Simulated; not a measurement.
The radium ion Ra2+, 86 electrons, occupied as [Rn].

Method: scalar-relativistic Kohn-Sham, PBE, spin-polarised, spherical densities, finite nucleus; Fermi nuclear charge, rms radius 5.7211 fm; hard spherical wall at 3 bohr; computed with a radial shooting solver on a logarithmic mesh with Libxc functionals.

Energy parts (eV):
| part | energy |
|---|---|
| total | -679215.16 |
| kinetic | 784693.05 |
| electron-nucleus | -1707850.82 |
| Hartree | 255824.31 |
| exchange-correlation | -11881.71 |

Orbitals (lengths in bohr, moments of r in powers of bohr; r(max) is where P^2 peaks; r(90%) holds 90 % of the orbital's charge):
orbital	occ.	eigenvalue (eV)	r(max)	r(90%)	<r^4>
1s	2	-104118.2	0.008785	0.0269	2.475e-07
2s	2	-19135.93	0.05166	0.0954	0.00003462
2p	6	-16132.52	0.04364	0.0922	0.00003024
3s	2	-4746.319	0.1459	0.232	0.001227
3p	6	-3902.067	0.1476	0.241	0.001420
3d	10	-3116.827	0.1204	0.226	0.001092
4s	2	-1163.893	0.3260	0.492	0.02553
4p	6	-887.5418	0.3463	0.533	0.03487
4d	10	-591.6664	0.3503	0.570	0.04487
4f	14	-271.8769	0.3081	0.606	0.05785
5s	2	-242.2824	0.6893	1.04	0.5097
5p	6	-160.0292	0.7661	1.18	0.8592
5d	10	-70.2348	0.8841	1.48	2.021
5f	0	5.5658	1.344	2.18	8.585
6s	2	-36.9601	1.523	2.18	9.599
6p	6	-15.2984	1.750	2.33	13.22
6d	0	14.2113	2.011	2.46	17.35
7s	0	42.0314	2.316	2.58	20.42

The highest occupied level is 6p at -15.298 eV. The density falls to 0.001 e/bohr^3 at r = 2.88 bohr.

Timing: the run behind this took 0.27 s on one thread (processor not recorded).
